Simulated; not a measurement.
Nb1.5+, 39.5 electrons, occupied as [Kr] 4d(up 3, down 0.5) (fractional occupations, a model configuration). Calculated with a radial shooting solver on a logarithmic mesh with Libxc functionals: scalar-relativistic Kohn-Sham, BLYP, spin-polarised, spherical densities, point nucleus.

X-ray form factor f0, the Fourier transform of the density (f0(0) = 39.5):

sin(theta)/lambda (1/angstrom),f0 (electrons)
0.05,38.874
0.1,37.193
0.15,34.893
0.2,32.393
0.25,29.967
0.3,27.752
0.4,24.095
0.5,21.332
0.6,19.139
0.8,15.515
1,12.425
1.25,9.449
1.5,7.530
2,5.677

The calculation behind this took 0.16 s of wall time on one thread (processor not recorded).
